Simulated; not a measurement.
Calculated with an electronic-structure code (gas phase, PBE0-D4/def2-TZVP geometries, no zero-point term in ΔE). CBS: MP2 limit from def2 TZ/QZ plus the TZ coupled-cluster correction, frozen cores. This one scheme is used for every species. DFT in def2-TZVPP. B3LYP here is the variant with VWN-RPA as its local correlation; programs differ in this. HSE06 is defined as in plane-wave codes. Elements past krypton have def2 core potentials. For Hf outer-core shells are correlated without core-valence functions, which leaves a few kJ/mol of doubt a bond. One conformer a species, not always the lowest.

Reaction (formal exchange of groups at the Hf–N bond): `C[N](C)[Hf]([F])([F])[F]` + CH₄ → `[CH3][Hf]([F])([F])[F]` + `CNC`

| level | ΔE (kJ/mol) | difference from CCSD(T)/CBS |
| --- | --- | --- |
| LDA (SPW92) | 109.6 | -1.7 |
| PBE-D4 | 108.9 | -2.4 |
| revPBE-D4 | 109.6 | -1.7 |
| B3LYP-D4 | 113.6 | 2.3 |
| r2SCAN0-D4 | 110.3 | -1.0 |
| HSE06-D4 | 107.7 | -3.6 |
| B2PLYP | 113.4 | 2.1 |
| r2SCANh | 110.1 | -1.2 |
| r2SCAN0 | 108.7 | -2.6 |
| HSE06 | 103.9 | -7.4 |
| RPA@PBE/def2-TZVPP | 115.4 | 4.1 |
| CCSD(T)/def2-SVP | 129.9 | 18.6 |
| MP2/def2-TZVPP | 122.5 | 11.2 |
| CCSD(T)/def2-TZVPP | 116.2 | 4.9 |
| MP2/def2-QZVPP | 119.4 | 8.1 |
| MP2/CBS(def2) | 117.6 | 6.3 |
| CCSD(T)/CBS | 111.3 | 0 |

Largest T1 diagnostic among the species: 0.016.

At CCSD(T), def2-SVP lies +18.6 kJ/mol from the extrapolated value and def2-TZVPP +4.9 kJ/mol. The D4 term adds +6.8 kJ/mol with B3LYP and +3.9 kJ/mol with PBE0; it sums over pairs of atoms, weighted by their polarisabilities, and B3LYP, whose exchange is more repulsive, gets the larger term. In def2-TZVPP, CCSD(T) changes the Hartree–Fock value by +12.6 kJ/mol (the triples alone add +3.1 kJ/mol) and MP2 changes it by +19.0 kJ/mol.

CCSD(T)/CBS has its own doubt, a few kJ/mol and more with outer-core shells, so smaller differences from it don't rank the levels.

Wall-clock times of runs on species here (5 to 13 atoms): revPBE-D4/def2-TZVPP single point (4 runs), 0.25 to 3.6 s each on 2 to 4 threads, plus one NVIDIA H100 GPU for one of the runs; PBE0-D4/def2-TZVP vibrational analysis (4 runs), 1.7 s to 3.4 min each on 2 to 4 threads, plus one NVIDIA H100 GPU for one of the runs. They ran on AMD EPYC 7R13 or Arm Neoverse V2 (where recorded). Some hosts and some GPUs were shared, so the times are rough. The program was a development build.
